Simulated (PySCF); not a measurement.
Compound: C6H4FNO2.
Structure used (GFN2-xTB), in Å, numbered top down from 1:
```
atom  x, y, z in Å
O1     2.6649    1.5027    0.1933
N2     2.2894    0.3631    0.0372
O3     3.0157   -0.5958   -0.0989
C4     0.8614    0.1272    0.0112
C5     0.3876   -1.1661   -0.1669
C6    -0.9779   -1.3872   -0.1902
C7    -1.8602   -0.3303   -0.0374
C8    -1.3576    0.9500    0.1385
F9    -2.2154    1.9702    0.2857
C10    0.0000    1.2049    0.1663
H11    1.0935   -1.9735   -0.2839
H12   -1.3592   -2.3864   -0.3278
H13   -2.9276   -0.4826   -0.0524
H14    0.3844    2.2036    0.3032
```

Computed geometry: GFN2-xTB, gas phase.

Masses are those of the commonest isotopes; rigid-rotor values at the optimised geometry. 

(1) What are A, B and C (MHz)?

(2) Classify the top.

(3) Is it planar, by Δ = Ic − Ia − Ib?

(4) List the rotational levels J(Ka,Kc) to J = 5 (cm⁻¹).

Answers

(1) Ia = 183.46, Ib = 516.29, Ic = 699.75 u·Å²; 505379 MHz·u·Å²/I gives A = 2755, B = 978.9, C = 722.2 MHz.

(2) An asymmetric top; Ray's κ = -0.747.

(3) Planar: Δ = Ic − Ia − Ib = 0.00 u·Å². For a rigid frame Δ = −2 Σ m c², so it vanishes when all atoms lie in the ab plane; here none is more than 0.01 Å from it.

(4) Above 0(0,0):
J = 1: 1(0,1) 0.0567, 1(1,1) 0.1160, 1(1,0) 0.1245
J = 2: 2(0,2) 0.1694, 2(1,2) 0.2209, 2(1,1) 0.2466, 2(2,1) 0.4243, 2(2,0) 0.4252
J = 3: 3(0,3) 0.3362, 3(1,3) 0.3778, 3(1,2) 0.4291, 3(2,2) 0.5945, 3(2,1) 0.5988, 3(3,1) 0.9126, 3(3,0) 0.9127
J = 4: 4(0,4) 0.5550, 4(1,4) 0.5861, 4(1,3) 0.6713, 4(2,3) 0.8208, 4(2,2) 0.8332, 4(3,2) 1.1412, 4(3,1) 1.1416, 4(4,1) 1.5844, 4(4,0) 1.5844
J = 5: 5(0,5) 0.8236, 5(1,5) 0.8451, 5(1,4) 0.9720, 5(2,4) 1.1026, 5(2,3) 1.1301, 5(3,3) 1.4273, 5(3,2) 1.4288, 5(4,2) 1.8700, 5(4,1) 1.8700, 5(5,1) 2.4399, 5(5,0) 2.4399
Those of J = 1 are B + C, A + C and A + B.

Not checked by GFN2-xTB frequencies. No vibrational averaging or centrifugal distortion is included, and the geometry carries the error of its method.

The B3LYP/pcJ-1 indirect spin-spin coupling run behind this (14 atoms in its input) needed 46 s on one thread (processor not recorded).
